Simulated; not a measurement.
Stretching the O5–H6 bond in H5InO (SMILES O.[InH3]) (multiplicity 1 held, fragments rigid). Energies count from the point at 0.965 Å.
Geometry at that point (charge 0, multiplicity 1):
```xyz
7

In    -0.3610     0.1731    -0.0544
H     -0.8208     0.5118     1.5789
H      0.3686     1.4174    -1.0291
H     -0.9457    -1.2646    -0.8430
O      1.8359    -0.8736     0.3755
H      2.5385    -0.3857    -0.0707
H      1.8590    -1.7723     0.0255
```

Signs of static correlation in def2-SVP, with CASSCF(4,3), from runs.

| R (Å) | T1 of restricted CCSD | ⟨S²⟩ of UHF | largest double amplitude of restricted CCSD | weight of the CASSCF reference in MRCISD | CASSCF natural occupations |
|---|---|---|---|---|---|
| 0.772 | 0.009 | 0.000 | 0.036 | 0.917 | 2.00 1.99 0.01 |
| 0.868 | 0.009 | 0.000 | 0.036 | 0.917 | 2.00 1.99 0.01 |
| 0.965 | 0.009 | 0.000 | 0.039 | 0.916 | 2.00 1.98 0.02 |
| 1.061 | 0.010 | 0.000 | 0.031 | 0.915 | 2.00 1.97 0.03 |
| 1.158 | 0.010 | 0.000 | 0.032 | 0.915 | 2.00 1.96 0.04 |
| 1.302 | 0.012 | 0.000 | 0.035 | 0.915 | 2.00 1.93 0.07 |
| 1.447 | 0.014 | [?] | 0.065 | 0.914 | 2.00 1.89 0.11 |
| 1.688 | 0.020 | 0.693 | 0.179 | 0.915 | 2.00 1.79 0.22 |
| 1.929 | 0.030 | 0.880 | 0.227 | 0.915 | 2.00 1.63 0.37 |
| 2.219 | 0.047 | 0.965 | [?] | 0.916 | 2.00 1.43 0.57 |
| 2.605 | 0.074 | 0.996 | 0.565 | 0.916 | 2.00 1.22 0.78 |
| 3.087 | 0.096 | 1.004 | 0.516 | 0.917 | 2.00 1.09 0.91 |

Question: What belongs in the gaps?

Answer: 
- 1.447, ⟨S²⟩ of UHF: 0.201
- 2.219, largest double amplitude of restricted CCSD: 0.430

Doubts at one or more of the structures used: active orbitals that take no part (SC-NEVPT2 on CASSCF(4,3)/def2-SVP); a restricted determinant that unrestricted orbitals would lower (R-CCSD(T)/def2-SVP); other coupled-cluster roots lie near (R-CCSD(T)/def2-SVP); T1 above 0.05 (R-CCSD(T)/def2-SVP, U-CCSD(T)/def2-SVP); a spin-contaminated determinant (U-CCSD(T)/def2-SVP); the program's own flag: other amplitudes (U-CCSD(T)/def2-SVP).
